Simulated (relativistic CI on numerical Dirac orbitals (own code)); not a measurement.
Radial Dirac CI calculation of Fr II.

Command:

```sh
python run_levels.py task.json out
```

Input:

```
atom Fr  Z=87  charge=1  electrons=86
nucleus A=223  rms_radius_fm=5.6951
hamiltonian dirac-coulomb  breit=off  qed=on  c_scale=1
orbitals kli  potential=per-configuration
slater_scale 1
correlation none
mixing on
grid step=0.0125 r_max=129.7
scf mixing=0.4 start=green max_iterations=150 tolerance=2e-08 node_fill=0.05
configurations
  [Xe] 4f14 5d10 6s2 6p6
  [Xe] 4f14 5d10 6s2 6p5 6d
end
```

Output:

```
SCF 1: [Xe] 4f14 5d10 6s2 6p6
 iter      energy (Ha)   residual   last orbital (Ha)
    1    -24280.667126   2.43e+00     -1.15110
    2    -24305.267181   8.48e-01     -0.75167
    3    -24307.496472   3.15e-01     -0.70429
    4    -24307.767023   6.64e-02     -0.76219
    5    -24307.769575   3.89e-02     -0.75529
    6    -24307.768094   6.71e-03     -0.74116
    7    -24307.769177   8.32e-04     -0.74355
    8    -24307.769324   2.13e-04     -0.74376
    9    -24307.769295   3.24e-05     -0.74370
   10    -24307.769299   1.38e-06     -0.74372
   11    -24307.769299   2.85e-07     -0.74372
   12    -24307.769299   1.30e-08     -0.74372
SCF 2: [Xe] 4f14 5d10 6s2 6p5 6d
 iter      energy (Ha)   residual   last orbital (Ha)
    1    -24280.625482   2.41e+00     -0.40303
    2    -24304.750167   8.48e-01     -0.27138
    3    -24306.976282   3.17e-01     -0.26309
    4    -24307.249541   5.10e-02     -0.28032
    5    -24307.249516   1.74e-02     -0.27568
    6    -24307.249757   1.94e-03     -0.27300
    7    -24307.250043   1.54e-03     -0.27313
    8    -24307.250267   8.61e-05     -0.27325
    9    -24307.250260   3.05e-05     -0.27325
   10    -24307.250260   1.31e-06     -0.27324
   11    -24307.250260   7.80e-07     -0.27324
   12    -24307.250260   4.87e-08     -0.27324
   13    -24307.250260   3.44e-08     -0.27324
   14    -24307.250260   2.44e-08     -0.27324
   15    -24307.250260   6.60e-09     -0.27324
orbital energies (Ha): 5s -8.3940  5p1/2 -6.5228  5p3/2 -5.2251  5d3/2 -2.5274  5d5/2 -2.3486  6s -1.3714  6p1/2 -0.9088  6p3/2 -0.7437
configuration averages (Ha): Dirac-Coulomb, Breit, QED
  6p6                         -24307.769299    0.000000   21.314770
  6p5 6d                      -24307.250260    0.000000   21.314767
levels: no., configuration, term, J, E (cm-1), weight
   1 6p6                    1S   0                0.0  1.00
   2 6p5 6d                 3P*  0            92155.9  1.00
   3 6p5 6d                 3P*  1            94247.4  0.87
   4 6p5 6d                 3F*  4            96753.1  1.00
   5 6p5 6d                 3P*  2            97547.7  0.61
   6 6p5 6d                 3F*  3            98835.3  0.62
   7 6p5 6d                 1D*  2           101337.1  0.45
   8 6p5 6d                 3D*  3           103031.6  0.62
   9 6p5 6d                 3D*  1           115438.2  0.60
  10 6p5 6d                 3F*  2           138626.1  0.70
  11 6p5 6d                 3D*  2           139750.1  0.42
  12 6p5 6d                 3F*  3           140911.9  0.38
  13 6p5 6d                 1P*  1           152383.5  0.65
lowest total energy -24286.454528 Ha
end: converged
```

Against the reference input this run has: Breit term off. The reference run ends at -24255.822081 Ha with Breit and QED terms.

With so few configurations and no correlation, terms lie too far apart (by 10 to 50 % or more near neutrality), their order can be wrong, and levels of other configurations are missing.
